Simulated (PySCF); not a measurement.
# Ions at one geometry of [Ra(H2O)]2+

PySCF 2.14.0, RKS PBE0, Ra CRENBL with ECP78, O def2-SVP, H def2-SVP; non-relativistic Hamiltonian with scalar-relativistic core potentials where named; density fitting; no spin-orbit coupling; singlets restricted, open shells unrestricted. The geometry is relaxed for charge +2, singlet, vacuum:

```xyz
4

Ra    0.0000    0.0000   -0.1046
O     0.0000    0.0000    2.5689
H     0.7616    0.0000    3.1753
H    -0.7616    0.0000    3.1753
```

Energies count from the relaxed state; an electron taken off or put on is at rest in vacuum. Charges and spins are Mulliken's.

```json
{"state": "charge +2, singlet, vacuum", "energy (eV)": "0.00", "spin squared": "0.00", "charge on Ra1 (e)": "1.84", "spin on Ra1 (e)": "0.00", "dipole about the centre of mass (D)": "2.37"}
{"state": "charge +3, doublet, vacuum", "energy (eV)": "22.67", "spin squared": "0.75", "charge on Ra1 (e)": "1.96", "spin on Ra1 (e)": "0.00", "dipole about the centre of mass (D)": "12.97"}
```

What does the state charge +1, doublet, vacuum give?

energy (eV) -9.08, spin squared 0.75, charge on Ra1 (e) 0.87, spin on Ra1 (e) 0.99, dipole about the centre of mass (D) 3.03.

With an electron taken off (doublet) the charges change, summed by element, by Ra +0.12 e, O +0.65 e, H +0.22 e. The vertical ionisation energy is 22.67 eV, against −ε(HOMO) = 19.19 eV of the relaxed state. The level lies 3.5 eV too high, as is usual for semilocal functionals and global hybrids, which keep a self-interaction error.

With an electron put on (doublet) the charges change, summed by element, by Ra -0.97 e, O +0.03 e, H -0.06 e. The vertical electron affinity is 9.08 eV, against −ε(LUMO) = 10.53 eV of the relaxed state.

Open shells may have lower solutions than those found.

Timing: 4 timed runs behind this (inputs of 4 atoms) took 0.6 to 6.4 s of wall time each, on 2 threads of Intel Xeon Platinum 8375C (Ice Lake). The hosts were shared, so the times are rough.
